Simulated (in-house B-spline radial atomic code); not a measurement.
**RPBE excitations of the astatine ion At⁷⁺**

Method: RPBE. Computed with an all-electron radial atomic-structure program (B-spline basis): linear response of the closed shell [Xe] 4f14 5d10 with the functional's adiabatic kernel; scalar-relativistic (spin-free one-electron X2C), finite nucleus, no spin-orbit coupling, no double excitations, S, P, D and F terms only; shells from n = 3 respond. Only terms of natural parity with L up to 3 were computed.

Spin-orbit coupling is strong here, so these LS terms don't match observed levels.

Command:
```bash
python run_td.py task.json out
```
Settings (radii: box in bohr, nucleus in fm):
```
Z                        85
electrons                78
configuration            [Xe] 4f14 5d10
hamiltonian              x2c
method                   rpbe,pbe
box_radius               12.81
rms_radius               5.53912
intervals                69
```

Run time, properties included: 9.5 s on 1 thread of Arm Neoverse N1, on a shared host.

The lowest states, in the order of their Tamm-Dancoff energies; the method's threshold (minus the highest occupied level) is 123.00 eV. Labels give the largest channel, * marks a mixed state, and oscillator strengths are full-response dipole values. Semilocal kernels can invert the small singlet-triplet splittings of Rydberg terms. Energies in eV:

| state | full response | Tamm-Dancoff | oscillator strength |
| --- | --- | --- | --- |
| 5d → 6s 3D | 28.398 | 28.426 | - |
| 5d → 6s 1D | 29.584 | 29.615 | - |
| 5d → 6p 3P | 46.56 | 46.59 | - |
| 5d → 6p 3F | 46.77 | 46.79 | - |
| 5d → 6p 1F | 47.35 | 47.35 | - |
| 5d → 6p 1P | 48.57 | 48.66 | 1.17 |
| 5d → 5f 3P | 63.92 | 63.97 | - |
| 5d → 5f 3F | 64.78 | 64.81 | - |
| 5d → 5f 1F | ? | ? | - |
| 5d → 6d 3S | ? | ? | - |

Where does 5d → 5f 1F lie?

At 66.59 eV in full response, 66.63 eV in Tamm-Dancoff.

Where does 5d → 6d 3S lie?

At 68.19 eV in full response, 68.22 eV in Tamm-Dancoff.

How large is the singlet-triplet splitting of 5d → 6s (D terms) in Tamm-Dancoff?

1.19 eV, from the unrounded values.

What polarisabilities and dispersion coefficient does the method give?

Dipole 1.85 bohr³, quadrupole 3.256 bohr⁵, C6 7.561 hartree·bohr⁶ for two such species.
